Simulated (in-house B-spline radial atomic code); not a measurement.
RPA and G0W0 on PBE: Ac⁶⁺

Configuration [Xe] 4f14 5d10 6s2 6p3, highest spin, mean-field start PBE. Computed with a B-spline radial code for spherical atoms: all electrons, scalar-relativistic (spin-free one-electron X2C), finite nucleus, each spin shell either full or empty, empty states to l = 9 with an (l + 1/2)⁻⁴ tail; G0W0 by contour deformation at full frequency.

Without the two-electron picture change, the correlation of inner shells comes somewhat too large for so heavy an element.

Spin-orbit coupling, left out, splits p levels strongly here.

Command:
```bash
python run_gw.py task.json out
```
Settings (radii: box in bohr, nucleus in fm):
```
Z                        89
electrons                83
configuration            [Xe] 4f14 5d10 6s2 6p3
hamiltonian              x2c
method                   pbe,pbe
lmax                     9
rms_radius               5.66974
spin_polarised           True
box_radius               9.29
intervals                66
```

Run time, properties included: 18 s on 1 thread of Arm Neoverse N1, with other jobs on the host.

Energies (hartree):

| term | value |
| --- | --- |
| mean-field total | -25704.44131 |
| Hartree-Fock functional on these orbitals | -25697.32218 |
| direct second order | -8.5871 |
| second-order exchange | 2.1228 |
| SOSEX correction | 2.0124 |

Q: What is the RPA correlation energy, and what remains with SOSEX?

A: RPA gives -7.6268 hartree (-2.5 eV per electron); RPA + SOSEX gives -5.6143, and the second-order doubles -6.4643 hartree (no singles). RPA lacks exchange-type terms and so overcorrelates at short range.

Quasi-particle levels (eV):

```json
{"level": "6p up", "occupied": "yes", "mean field": "-77.79", "Σx - vxc": "-5.85", "Σc": "?", "QP weight": "?", "G0W0": "?"}
{"level": "6s down", "occupied": "yes", "mean field": "-97.75", "Σx - vxc": "-3.51", "Σc": "-3.03", "QP weight": "0.960", "G0W0": "-104.29"}
{"level": "6p down", "occupied": "no", "mean field": "-74.68", "Σx - vxc": "7.92", "Σc": "-2.94", "QP weight": "0.947", "G0W0": "-69.69"}
```

G0W0 = mean field + (Σx - vxc) + Σc, with Σc (partial-wave tail included) taken at the quasi-particle energy. Only the outer levels were computed. Levels of low weight are left out.

Q: Where does G0W0 put 6p up?

A: At -84.45 eV, with Σc = -0.81 eV and a quasi-particle weight of 0.947. The tabulated removal energy is 79 ± 2 eV (NIST, tabulated theory); the calculation leaves out spin-orbit coupling, Breit and QED terms, and what these don't explain is the method's own error.
